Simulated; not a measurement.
Consider the homolysis of the C–Ge bond: `O[SiH2][CH2][GeH2][OH]` → `[CH2][SiH2]O`• + `[OH][GeH2]`•.

Program: an electronic-structure code. Geometries: PBE0-D4/def2-TZVP. ΔE: electronic, gas phase. CCSD(T)/CBS adds triple-zeta CCSD(T) − MP2 to the extrapolated MP2 energy (def2 sets, frozen cores). Functionals use def2-TZVPP. B3LYP here is the variant with VWN-RPA as its local correlation; programs differ in this. No spin–orbit coupling; open shells (•) take unrestricted orbitals. For Ge outer-core shells are correlated without core-valence functions, which leaves a few kJ/mol of doubt a bond. Scalar relativity is left out up to krypton. Each species was taken in one conformer, which may not be the lowest.

(1) What is ΔE at CCSD(T)/CBS? (Best estimate.)

(2) What do these levels give: PBE0-D4, ωB97M-V, B2PLYP, PBE0, B3LYP, HF/def2-TZVPP, MP2/def2-TZVPP, CCSD/def2-TZVPP, CCSD(T)/def2-TZVPP, HF/def2-QZVPP, MP2/CBS(def2), CCSD/CBS(def2)? (An estimate is asked.)

Largest T1 diagnostic among the species: 0.015.

Results:

(1) The calculation gave: +377.7 kJ/mol.

(2) Computed: PBE0-D4 356.0, ωB97M-V 364.1, B2PLYP 346.7, PBE0 344.8, B3LYP 323.2, HF/def2-TZVPP 246.8, MP2/def2-TZVPP 386.6, CCSD/def2-TZVPP 357.6, CCSD(T)/def2-TZVPP 368.6, HF/def2-QZVPP 244.3, MP2/CBS(def2) 395.8, CCSD/CBS(def2) 366.8 kJ/mol.

From PBE to PBE0 (25 % exact exchange), in def2-TZVPP and without D4, ΔE moves by +6.4 kJ/mol. The D4 term adds +20.3 kJ/mol with B3LYP and +11.1 kJ/mol with PBE0; it sums over pairs of atoms, weighted by their polarisabilities, and B3LYP, whose exchange is more repulsive, gets the larger term. In def2-TZVPP, CCSD(T) changes the Hartree–Fock value by +121.7 kJ/mol (the triples alone add +11.0 kJ/mol) and MP2 changes it by +139.8 kJ/mol; breaking electron pairs costs correlation energy, which Hartree–Fock lacks.

Wall-clock times of runs on species here (5 to 13 atoms): PBE0-D4/def2-TZVPP single point (3 runs), 1.6 to 3.3 s each on 2 threads, plus one NVIDIA H100 GPU for one of the runs; PBE0-D4/def2-TZVP vibrational analysis (2 runs), 31 to 63 s each on 2 threads. The processor was AMD EPYC 7R13 (where recorded). Some hosts and some GPUs were shared with other jobs. The program was a development build.
